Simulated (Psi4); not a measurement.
Mo, septet (core potentials on Mo).

Input for Psi4:
```
memory 2 GB

molecule mol {
0 7
Mo    0.000000    0.000000    0.000000
}

set {
  basis def2-tzvp
  reference uks
}

energy('r2scan')
print_variables()
```

Q: Predict the number of basis functions from R2SCAN/def2-TZVP.

A: 40

Q: Give the total energy at the level R2SCAN/def2-TZVP.

A: -68.153207 Ha

Q: Give the <S^2> at the level R2SCAN/def2-TZVP.

A: 12.001

These values belong to the state on which the SCF converged, which isn't shown to be the lowest.
